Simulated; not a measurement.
Er42+, 26 electrons, occupied as [Ar] 3d8.

Method: scalar-relativistic Kohn-Sham, PBE, spin-polarised, spherical densities, finite nucleus; open shells are filled with parallel spins first (spin-orbit coupling, left out, can overturn this in heavy ions); Fermi nuclear charge, rms radius 5.2516 fm; computed with a radial shooting solver on a logarithmic mesh with Libxc functionals.

Energy parts (Ry):
total: -23663.1074
kinetic: 25830.2744
electron-nucleus: -53501.0140
Hartree: 4409.5510
exchange-correlation: -401.9187

Orbitals (lengths in bohr, moments of r in powers of bohr):
orbital	occ.	eigenvalue (Ry)	<r^4>
1s up	1	-4372.946	8.638e-07
1s down	1	-4372.939	8.638e-07
2s up	1	-861.9084	0.0001321
2s down	1	-861.3384	0.0001320
2p up	3	-780.7125	0.0001000
2p down	3	-780.2668	0.00009980
3s up	1	-300.4199	0.004397
3s down	1	-299.7922	0.004412
3p up	3	-275.6570	0.004473
3p down	3	-275.0187	0.004492
3d up	5	-246.6573	0.003243
3d down	3	-245.8635	0.003265
4s up	0	-149.1419	0.05883
4s down	0	-148.9276	0.05907
4p up	0	-139.5147	0.06442
4p down	0	-139.3012	0.06471

The highest occupied level is 3d down at -3345.1 eV. Spin moment in Bohr magnetons: 2. The electron density at the nucleus is 9.159e+05 e/bohr^3 (large components only). Summed over all electrons, <r^2> = 0.8440 bohr^2, which gives a Langevin (diamagnetic) susceptibility term of -0.668 x 10^-6 cm^3/mol.

The calculation behind this took 0.15 s of wall time on one thread (processor not recorded).
